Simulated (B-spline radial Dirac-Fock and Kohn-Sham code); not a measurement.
## At⁶⁰⁺: scattering cross sections and density moments

System: the At⁶⁰⁺ ion, [Ar] 3d7.

Calculated with a radial finite-basis atomic code, using relativistic Hartree-Fock (Dirac-Fock) wave functions, averaged over the configuration.

```
Sum of ⟨r⟩                          : 2.798 bohr
Sum of ⟨r²⟩                         : 0.4426 bohr²
Sum of ⟨1/r⟩                        : 536.90 per bohr
Langevin diamagnetic susceptibility : -0.351 × 10⁻⁶ cm³/mol
Lamb shielding (α²/3)Σ⟨1/r⟩         : 9530 ppm
```

Coherent scattering is the Thomson cross section weighted by f₀², without anomalous dispersion; incoherent scattering is Klein-Nishina weighted by S. The Lamb formula is the non-relativistic shielding expression. Electron correlation is left out. A dash stands where the photon energy is too low for the impulse approximation behind that column.

```
hν (keV)  coherent (b)  incoherent (b)  incoherent per electron (b)
       1         415.4               –                            –
       5         407.1               –                            –
 17.4793         327.7               –                            –
      50         127.7           5.443                        0.218
     100         48.85           7.678                        0.307
     200         15.64           8.149                        0.326
     500         3.051           6.712                        0.268
    1000        0.8155           5.121                        0.205
```

Incoherent scattering overtakes coherent scattering between 200 and 500 keV.
